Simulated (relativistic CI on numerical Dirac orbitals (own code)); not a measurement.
# Electric-dipole transitions in Ra56+

Calculated at this level of theory: Dirac-Coulomb-Breit CI, KLI orbitals optimised for each configuration, QED by a radiative potential, unscaled Slater integrals (own radial code, finite nucleus).

CI space (outside the closed core [Ar] 3d10): 4s²4p², 4s4p³, 4s²4p4d, 4p⁴, 4s²4d², 4s²4p4f, 4s4p²4d, 4s²4f², 4s4p²4f, 4p²4d², 4s²4d4f, 4p³4d, 4s4p4d², 4p²4f², 4p³4f, 4s4p4d4f. Levels of other configurations are missing.

```tsv
λ vac (Å)	Lower	Upper	A (s⁻¹)	E lower (eV)	E upper (eV)
26.012	4s²4p4d ³F°2 [6]	4s²4d² ³F2 [72]	3.98e+12	442.14	918.78
26.450	4s4p²4d ³D2 [13]	4s4p4d² ³D°2 [104]	6.62e+12	583.74	1052.48
26.495	4s²4p² ³P0 [1]	4s²4p4d ³D°1 [7]	6.07e+12	0.00	467.96
26.536	4s4p³ ³D°1 [5]	4s4p²4d ³F2 [50]	3.51e+12	392.99	860.22
26.580	4s²4p² ³P1 [2]	4s²4p4d ³P°1 [24]	3.99e+12	238.49	704.95
26.713	4s²4p² ³P1 [2]	4s²4p4d ³D°2 [22]	2.20e+12	238.49	702.63
26.761	4s4p³ ³P°2 [4]	4s4p²4d ³D2 [44]	4.59e+12	373.46	836.77
26.786	4s²4p4f ³G4 [31]	4s²4d4f ³H°5 [193]	3.60e+12	745.94	1208.81
26.833	4s4p³ ³D°1 [5]	4s4p²4d ³D1 [48]	5.25e+12	392.99	855.05
26.886	4s4p³ ³P°2 [4]	4s4p²4d ³D3 [42]	3.61e+12	373.46	834.62
26.917	4s²4p² ¹D2 [3]	4s²4p4d ³F°3 [23]	3.77e+12	244.06	704.69
26.923	4s4p³ ³D°3 [15]	4s4p²4d ³F4 [112]	2.96e+12	618.44	1078.96
26.992	4s²4p4f ³G3 [26]	4s²4d4f ³H°4 [187]	4.24e+12	725.54	1184.86
27.037	4s²4p² ¹D2 [3]	4s²4p4d ³D°2 [22]	3.20e+12	244.06	702.63
27.210	4s²4p4d ³F°3 [11]	4s²4d² ¹G4 [75]	3.12e+12	506.80	962.45
27.502	4s²4p4d ³D°1 [7]	4s²4d² ³F2 [72]	5.18e+12	467.96	918.78
30.582	4s²4p² ³P2 [8]	4s4p³ ¹P°1 [64]	3.71e+12	486.84	892.26
30.875	4s²4p4d ³F°4 [28]	4s4p²4d ³F4 [168]	2.99e+12	738.94	1140.50
31.151	4s²4p4d ³F°3 [23]	4s4p²4d ³F3 [129]	3.46e+12	704.69	1102.70
31.176	4s²4p4d ³F°2 [6]	4s4p²4d ³G3 [46]	2.77e+12	442.14	839.83
31.258	4s²4p² ¹D2 [3]	4s4p³ ³S°1 [20]	2.42e+12	244.06	640.71
31.441	4s²4p² ¹D2 [3]	4s4p³ ¹D°2 [18]	2.69e+12	244.06	638.40
31.608	4s²4p4d ³D°1 [7]	4s4p²4d ³F2 [50]	2.91e+12	467.96	860.22
32.134	4s²4p4d ³P°2 [10]	4s4p²4d ³D3 [63]	2.20e+12	505.66	891.49
32.227	4s²4p² ³P2 [8]	4s4p³ ³P°2 [55]	2.47e+12	486.84	871.56
44.945	4s²4p² ³P2 [8]	4s²4p4d ³D°3 [32]	1.48e+12	486.84	762.70
46.407	4s²4p² ³P1 [2]	4s²4p4d ³P°2 [10]	6.53e+11	238.49	505.66
46.732	4s4p³ ³P°2 [4]	4s4p²4d ³D3 [19]	5.31e+11	373.46	638.77
47.190	4s²4p² ¹D2 [3]	4s²4p4d ³F°3 [11]	5.39e+11	244.06	506.80
47.701	4s²4p4d ³D°3 [32]	4s²4d² ³F4 [93]	1.42e+12	762.70	1022.62
```

Terms are leading LS components. Brackets give the number of a level in order of energy, since labels repeat. The list gives strong lines, with weight on those to low levels, without lines whose two gauges differ by over a factor of 2.5, among the lowest 200 of 878 levels, so that lines to higher ones, which can be the strongest, are missing. Levels whose partners in the same complex of configurations lie outside the list can be far off, and so can their lines. Rates are taken at the computed energies, electric ones in the length gauge.

At this charge energies of transitions that change n are usually good to better than 1 %, and those within a shell (Δn = 0) to a few per cent.

Q: From the table, what is the radiative lifetime of 4s²4d² ³F2?

A: The listed rates from this level add up to about 9.15e+12 s⁻¹, 99 % of its decay; with all channels τ = 1.08e-13 s.

LS names give the leading component of a level, which can be under half, so a name can repeat, a term be missing and a line seem to break the LS rules.

Run time: the calculation behind this took 0.7 s of wall time on one thread (processor not recorded).
